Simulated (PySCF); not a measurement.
B(OH)(SeH)2 (BH3OSe2), SMILES OB([SeH])[SeH]. Atoms are numbered in the order given.

```xyz
7

B      0.6785     0.0017     0.0000
O      2.0264     0.0852     0.0000
H      2.4879    -0.7586     0.0000
Se    -0.3553    -1.6653     0.0000
H      0.8087    -2.5689     0.0000
Se    -0.2707     1.7100     0.0000
H     -1.6150     1.1159     0.0000
```
Charge 0, spin multiplicity 1.

Geometry: PBE0-D3(BJ)/def2-SVP. The structure was generated by enumeration, and PubChem lists no compound with its InChIKey, so it may never have been made. One conformer was computed; it need not be the lowest.

The numbers are results of CAM-B3LYP/def2-TZVP run with PySCF, not measurements.

Atomic charges (e):

```
atom    IAO  meta-Löwdin  Löwdin
----  -----  -----------  ------
B1     0.09         0.09   -1.31
O2    -0.53        -0.49    0.20
H3     0.38         0.36    0.21
Se4   -0.02        -0.04    0.38
H5     0.03         0.05    0.05
Se6    0.00        -0.02    0.41
H7     0.05         0.06    0.06
```

Computed Mayer and Wiberg (Löwdin basis) orders of the bonds:
```tsv
bond	Mayer	Wiberg
B1–O2	1.36	2.05
O2–H3	0.87	0.94
B1–Se4	1.25	1.81
Se4–H5	0.96	0.97
B1–Se6	1.25	1.83
Se6–H7	0.96	0.97
```
